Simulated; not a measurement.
Program: an electronic-structure code. Geometries: PBE0-D4/def2-TZVP. ΔE: electronic, gas phase. CCSD(T)/CBS is the MP2 limit (def2-TZVPP, def2-QZVPP) plus CCSD(T) − MP2 in def2-TZVPP, frozen cores. This one scheme is used for every species. DFT in def2-TZVPP. For Ga outer-core shells are correlated without core-valence functions, which leaves a few kJ/mol of doubt a bond. Scalar relativity is left out up to krypton. Each species was taken in one conformer, which may not be the lowest.

`C=[C]([GaH2])C[SiH2]C` + `BO` → `BOC[SiH2]C` + `C=[CH][GaH2]`  (substitution at a C–C bond)

Problem. Is it downhill or uphill in electronic energy at CCSD(T)/CBS, and by how much? (Best estimate.)

Solution. The calculation gave: Uphill: ΔE = +17.9 kcal/mol.

Problem. What do these levels give: CAM-B3LYP-D4, PBE-QIDH, r2SCANh, r2SCAN0, CCSD/def2-SVP, MP2/CBS(def2)? (Best estimate.)

Solution. Computed: CAM-B3LYP-D4 15.6, PBE-QIDH 18.4, r2SCANh 17.0, r2SCAN0 17.2, CCSD/def2-SVP 16.1, MP2/CBS(def2) 20.7 kcal/mol.

Largest T1 diagnostic among the species: 0.014.

The D4 term adds +3.3 kcal/mol with B3LYP and +1.9 kcal/mol with PBE0; it sums over pairs of atoms, weighted by their polarisabilities, and B3LYP, whose exchange is more repulsive, gets the larger term. Leaving LDA and LC-ωPBE aside and taking each functional with its dispersion term where it has one, the values, not all of them listed here, spread over 3.0 kcal/mol, from B2PLYP to revPBE-D4. LDA lies +2.6 kcal/mol from PBE without D4. In def2-TZVPP, CCSD(T) changes the Hartree–Fock value by +5.5 kcal/mol (the triples alone add +0.8 kcal/mol) and MP2 changes it by +8.3 kcal/mol.

B3LYP here is the variant with VWN-RPA as its local correlation; programs differ in this.

Wall-clock times of runs on species here (5 to 17 atoms): PBE-D4/def2-TZVPP single point (4 runs), 0.75 to 3.2 s each on 2 to 4 threads, plus one NVIDIA H100 GPU for one of the runs; PBE0-D4/def2-TZVP vibrational analysis (3 runs), 13 s to 3.7 min each on 2 to 4 threads. They ran on AMD EPYC 7R13 or Arm Neoverse V2 (where recorded). Some hosts and some GPUs were shared, and the program was a development build.
